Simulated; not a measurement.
Input:

```yaml
crystal:
  periodic: [false, false, false]
  atoms:
    - { symbol: Al, position_ang: [0.0, 0.0, 0.0] }
    - { symbol: F, position_ang: [0.0, 0.0, 2.04] }
    - { symbol: Cl, position_ang: [1.9312, 0.0, -1.115] }
    - { symbol: Cl, position_ang: [-1.9312, 0.0, -1.115] }
    - { symbol: O, position_ang: [0.0869, -1.972, 0.6559] }
    - { symbol: H, position_ang: [-0.4595, -2.5566, 0.0397] }
    - { symbol: H, position_ang: [0.0526, -1.1932, 1.752] }
basis:
  gaussian: { orbitals: "6-31G*" }
hamiltonian:
  xc: hf
relax:
  f_tol: 0.15
  max_steps: 25
  restrain:
    - { distance: [0, 4], at: 1.78, k: 30.0 }
    - { distance: [6, 1], at: 0.92, k: 30.0 }
    - { distance: [0, 1], at: 2.89, k: 30.0 }
    - { distance: [6, 4], at: 2.21, k: 30.0 }
```

Launched with:

```bash
$ dft run input.yaml --threads 1 --pin off --max-ram 2048MiB --backend cpu --events-out ev --progress --plain --runs-dir out
```

Hardware: 1 thread of Arm Neoverse V2, with other jobs on the host.

Roughly how long does this run take, and how much memory?

21 s, with a peak of 0.17 GiB, for 9 ionic steps.
